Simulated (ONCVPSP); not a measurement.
## How hard is this chromium ONCV potential?

- Element: Cr (Z = 24)
- Generator: ONCVPSP 4.0.1
- Type: optimised norm-conserving Vanderbilt (ONCV)
- Functional: PBE
- Relativity: scalar-relativistic
- Frozen core: [Ne]
- Valence charge: 14
- Reference configuration: 3s2 3p6 3d5 4s0.75 4p0.25
- Partial waves: 3s+4s: rc 1.20 bohr, ncon 4, nbas 9, qcut 9.9 1/bohr, 2 projectors; 3p+4p: rc 1.65 bohr, ncon 3, nbas 8, qcut 7.9 1/bohr, 2 projectors; 3d: rc 2.15 bohr, ncon 5, nbas 10, qcut 6.1 1/bohr, 2 projectors, debl 3.6 Ha
- Local potential: polynomial inside 0.75 bohr (lpopt 5, dvloc0 0 Ha)
- Core correction: polynomial model core, fcfact 0.7

For each optimised wave give the share of its norm inside rc, the residual kinetic energy above qcut (Ha) and the cutoffs (Ha) for errors of 10, 1, 0.1 and 0.01 mHa per electron.

```tsv
wave	norm inside rc	residual KE	10 mHa	1 mHa	0.1 mHa	0.01 mHa
3s	0.828	5.6e-06	28.0	36.3	42.0	48.0
4s	0.027	1.1e-06	16.9	28.9	37.5	43.7
3p	0.940	1.5e-06	17.8	22.2	25.8	29.0
4p	0.015	1.4e-07	9.9	16.1	21.2	25.4
3d	0.809	1.0e-03	15.4	19.6	73.2	86.4
d projector 2	0.185	2.6e-02	26.4	91.7	103.9	112.2
```

The occupied waves need 36 Ha and 73 Ha for 1 and 0.1 mHa. The cutoffs count occupied waves only; projector 2 of the d channel, the hardest unoccupied one, needs 92 Ha at the loose tolerance. 1 of 4 tests not solved or not reliable.

Time and hardware: the ONCVPSP run behind this took 4.4 s of wall time on one thread (processor not recorded).
